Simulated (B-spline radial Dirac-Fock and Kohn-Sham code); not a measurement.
Th⁶⁶⁺: scattering cross sections and density moments

System: thorium as Th⁶⁶⁺ in the configuration [Ar] 3d6.

Input of the calculation (task.json; shells as n, l, electrons):

```json
{"items": [{
  "Z": 90,
  "q": 66,
  "cfg": [[1, 0, 2], [2, 0, 2], [2, 1, 6], [3, 0, 2], [3, 1, 6], [3, 2, 6]],
  "A": 232,
  "rrms": 5.7848,
  "do": ["scatter"],
  "s": [0.0, 0.05, 0.1, 0.15, 0.2, 0.25, 0.3, 0.35, 0.4, 0.45, 0.5, 0.6, 0.7, 0.8, 0.9, 1.0, 1.1, 1.2, 1.4, 1.6, 1.8, 2.0, 2.5, 3.0, 3.5, 4.0, 5.0, 6.0],
  "pz": [0, 0.1, 0.14, 0.21, 0.3, 0.43, 0.63, 0.91, 1.3, 1.9, 2.7, 3.9, 5.7, 8.2, 12.0, 17.0, 25.0, 36.0, 52.0, 75.0, 110.0],
  "hv_scatter": [1000, 2000, 5000, 8047.8, 10000, 20000, 200000, 500000]
}]}
```

Run with: `python xray_run.py task.json out`

The computed values come from a radial atomic solver: relativistic Hartree-Fock (Dirac-Fock) wave functions, averaged over the configuration.

| Item | Value |
| --- | --- |
| Sum of ⟨r⟩ | 2.452 bohr |
| Sum of ⟨r²⟩ | 0.3572 bohr² |
| Sum of ⟨1/r⟩ | 579.07 per bohr |
| Langevin diamagnetic susceptibility | -0.283 × 10⁻⁶ cm³/mol |
| Lamb shielding (α²/3)Σ⟨1/r⟩ | 10280 ppm |

Coherent scattering is the Thomson cross section weighted by f₀², without anomalous dispersion; incoherent scattering is Klein-Nishina weighted by S. The Lamb formula is the non-relativistic shielding expression. Electron correlation is left out. A dash stands where the photon energy is too low for the impulse approximation behind that column.

```tsv
hν (keV)	coherent (b)	incoherent (b)	incoherent per electron (b)
1	382.9	–	–
2	382.1	–	–
5	376.4	–	–
8.0478	366.1	–	–
10	357.4	–	–
20	295.6	–	–
200	17.24	7.620	0.317
500	3.444	6.372	0.266
```

Incoherent scattering overtakes coherent scattering between 200 and 500 keV.
